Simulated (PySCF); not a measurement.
Vertical excitation energies

Compound: CH₆FNSi.
SMILES: `CN[SiH2]F`

Method: PySCF 2.14.0, density-fitted response routines, TDDFT PBE0/def2-SVPD, vertical, gas phase, core orbitals frozen in the response. Isolated species at its GFN2-xTB geometry (one conformer only). Torsions of this conformer, `[CH3:1][NH:2][SiH2:3][F:4]`: C1–N2–Si3–F4 -179°.

Question: What does the calculation give for the low-lying excited states?

Answer: 

```
state  E (eV)  λ (nm)  ν̃ (cm⁻¹)       f  main configurations (H = HOMO, L = LUMO)
   S1    5.45   227.4      43970  0.0007                                 H→L (99%)
   S2    6.30   196.8      50810  0.0002                               H→L+1 (95%)
   S3    7.12   174.2      57390   0.033                               H→L+2 (94%)
   S4    7.34   168.8      59230  0.0080                  H→L+4 (86%), H→L+3 (10%)
   S5    7.59   163.3      61250  0.0023                  H→L+3 (87%), H→L+4 (10%)
   S6    8.19   151.4      66050  0.0047                               H-1→L (94%)
```

Triplets, Tamm–Dancoff:

```csv
state,E (eV),λ (nm),"main configurations (H = HOMO, L = LUMO)"
T1,5.26,235.5,H→L (97%)
T2,6.11,202.9,"H→L+1 (89%), H→L+2 (8%)"
```

The lowest singlet comes at 227 nm (526 kJ/mol) in the ultraviolet; it is very weak; its leading configuration is HOMO→LUMO (99%). The strongest level in the table is S3 at 7.12 eV (174 nm, f = 0.033). Löwdin shares by element: HOMO nitrogen 57%, carbon 11%, silicon 10%, hydrogen 4% or more (atoms not listed hold the other 17%); LUMO silicon 31%, hydrogen 24% or more, carbon 13% (atoms not listed hold the other 32%). Orbital energies (eV): HOMO-3 -11.34, HOMO-2 -10.27, HOMO-1 -9.70, HOMO -6.91, LUMO 0.01, LUMO+1 0.76, LUMO+2 1.41. Of the 6 states listed, 1 reaches f = 0.01 and 1 stays under 0.0005. The listed states span 2.74 eV, and the widest gap between neighbours is 0.85 eV (S1 to S2). Only the lowest 6 singlets were computed, as vertical energies without vibronic structure.

Time and hardware: the TDDFT PBE0/def2-SVPD run behind this (10 atoms in its input) took 5.9 s of wall time on one thread of Arm Neoverse V2, with a peak memory of 0.57 GiB. The host was shared with other jobs, which can slow a run.
